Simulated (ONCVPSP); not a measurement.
# BLYP ONCV dataset for Zr, fully relativistic all-electron reference.

```
Element                 : Zr
Generator               : ONCVPSP 4.0.1
Type                    : optimised norm-conserving Vanderbilt (ONCV)
Functional              : BLYP
Relativity              : fully relativistic
Frozen core             : [Kr]
Valence charge          : 4
Reference configuration : 4d2 5s1.75 5p0.25
Partial waves           : 5s: rc 3.00 bohr, ncon 4, nbas 7, qcut 2.6 1/bohr, 1 projector; 5p: rc 4.00 bohr, ncon 4, nbas 8, qcut 1.9 1/bohr, 2 projectors, debl 2.7 Ha; 4d: rc 2.25 bohr, ncon 4, nbas 9, qcut 7.5 1/bohr, 2 projectors, debl 3.9 Ha
Local potential         : polynomial inside 1.95 bohr (lpopt 3, dvloc0 3 Ha)
Core correction         : polynomial model core, fcfact 0.35
```

Open shells are filled in proportion to 2j + 1.

All-electron outer shells of the reference configuration (BLYP, scalar-relativistic, ld1.x):

```
shell  level (eV)  outermost node (bohr)  outermost maximum (bohr)
   4s      -54.62                   0.55                      1.08
   4p      -32.55                   0.56                      1.17
   5s       -4.50                   1.47                      3.11
   4d       -3.71                   0.58                      1.61
   5p       -1.50                   1.70                      4.15
```

Question: Is a potential produced?

Answer: No. ONCVPSP 4.0.1 stopped with "ERROR pspot: first pseudo wave function has node, program will stop": the optimised pseudo-wave of the first projector has a node, so the radial equation cannot be inverted for a potential. It happened in the s channel.

Run time: the ONCVPSP run behind this lasted 0.36 s of wall time on one thread (processor not recorded).
